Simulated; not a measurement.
Problem. The mean radii <r> (bohr) of the occupied orbitals of an atom or ion are listed with their occupations. Method: non-relativistic Kohn-Sham, SOGGA, spin-polarised, spherical densities, point nucleus; computed with a radial shooting solver on a logarithmic mesh with Libxc functionals.

| orbital | occ. | <r> |
|---|---|---|
| 1s down | 1 | 0.01425 |
| 1s up | 1 | 0.01425 |
| 2s up | 1 | 0.05934 |
| 2s down | 1 | 0.05934 |
| 2p up | 3 | 0.04995 |
| 2p down | 3 | 0.04995 |
| 3s up | 1 | 0.1462 |
| 3s down | 1 | 0.1462 |
| 3p up | 3 | 0.1381 |
| 3p down | 3 | 0.1381 |
| 3d up | 5 | 0.1190 |
| 3d down | 5 | 0.1190 |
| 4s up | 1 | 0.3043 |
| 4s down | 1 | 0.3043 |
| 4p up | 3 | 0.3016 |
| 4p down | 3 | 0.3016 |
| 4d up | 5 | 0.2934 |
| 4d down | 5 | 0.2934 |
| 4f up | 7 | 0.2727 |
| 4f down | 7 | 0.2727 |
| 5s up | 1 | 0.6045 |
| 5s down | 1 | 0.6045 |
| 5p up | 3 | 0.6220 |
| 5p down | 3 | 0.6220 |
| 5d up | 5 | 0.6667 |
| 5d down | 5 | 0.6665 |
| 6s up | 1 | 1.329 |
| 6s down | 1 | 1.320 |
| 5f up | 7 | 0.8166 |
| 5f down | 7 | 0.8126 |
| 6p up | 3 | 1.462 |
| 6p down | 3 | 1.451 |
| 6d up | 3 | 1.917 |

Name the element and its charge. Open shells, if any, are filled with parallel spins first.

Solution. Z = 106, seaborgium, charge +3: Sg3+ in [Rn] 5f14 6d3. The 1s radius gives Z: for a bare nucleus <r> = 1.5/Z, 0.01415 bohr for Z = 106, and screening makes it slightly larger (0.01425 here). The occupations add up to 103, and the charge is Z minus that.

Cost: the calculation behind this took 0.31 s of wall time on one thread (processor not recorded).
